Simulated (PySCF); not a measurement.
A PySCF script (with the pyscf-properties extension) for the NMR shieldings of `CC(=O)CP(C)CP`, C5H12OP2, on a GFN2-xTB geometry:

```python
import basis_set_exchange as bse
import numpy as np
from pyscf import gto, dft
from pyscf.prop import nmr

atoms = """
C    -2.732759    0.673629    1.314899
C    -1.270301    0.555100    0.994523
O    -0.403368    0.960249    1.735164
C    -0.911922   -0.125861   -0.291470
P     0.641101   -1.124049    0.046287
C     0.717084   -1.994262   -1.588434
C     1.900883    0.190676   -0.320939
P     1.682041    1.768170    0.658409
H    -3.144497   -0.322744    1.466409
H    -2.876385    1.262489    2.216581
H    -3.260280    1.133787    0.481958
H    -0.675863    0.637197   -1.039833
H    -1.717383   -0.762372   -0.661176
H    -0.036371   -2.779496   -1.607245
H     0.550870   -1.310264   -2.420019
H     1.695289   -2.459761   -1.692984
H     1.856442    0.459146   -1.383933
H     2.888679   -0.229323   -0.109143
H     2.115106    1.259544    1.872814
H     2.976485    2.218825    0.325097
"""
names = dict.fromkeys(["C", "O", "P", "H"], "pcSseg-1")
basis = {el: gto.basis.parse(bse.get_basis(n, elements=[el], fmt="nwchem")) for el, n in names.items()}
mol = gto.M(atom=atoms, basis=basis, charge=0, verbose=0)
mf = dft.RKS(mol, xc="PBE0")
mf.grids.level = 2
mf.grids.alignment = dft.numint.BLKSIZE   # the property module wants whole blocks of grid points
mf.conv_tol = 1e-9
mf.kernel()

calc = nmr.RKS(mf)   # GIAO
C = mf.mo_coeff
Co = C[:, mf.mo_occ > 0]
resp = mf.gen_response(singlet=True, hermi=2)
def vind(x):   # induced exchange potential for any number of trial vectors
    d = np.einsum("pi,xij,qj->xpq", C, 2 * x.reshape(-1, C.shape[1], Co.shape[1]), Co, optimize=True)
    return np.einsum("xpq,pi,qj->xij", resp(d - d.transpose(0, 2, 1)), C, Co, optimize=True).ravel()
mo1, _ = nmr.rhf.solve_mo1(calc, with_cphf=vind)
sigma = calc.kernel(mo1)
for i, s in enumerate(sigma):   # ppm
    print("%2d %-2s %9.2f" % (i, mol.atom_pure_symbol(i), np.trace(s) / 3))
```

**Question.** Give the expected output.

**Answer.** 
```
 0 C     152.68
 1 C     -26.35
 2 O    -330.14
 3 C     138.65
 4 P     369.96
 5 C     167.80
 6 C     164.44
 7 P     498.65
 8 H      29.54
 9 H      29.67
10 H      29.33
11 H      29.65
12 H      29.15
13 H      30.66
14 H      30.80
15 H      30.57
16 H      31.07
17 H      29.18
18 H      28.76
19 H      28.51
```

These numbers come from an equivalent density-fitted implementation of the same equations, which agrees with the script to about 0.01 ppm for H and up to a few tenths of a ppm for heavy atoms, so last digits may differ.

Size and cost of the density-fitted run: 210 basis functions, 39 s wall time on 1 thread of an Arm Neoverse V2, shared host.
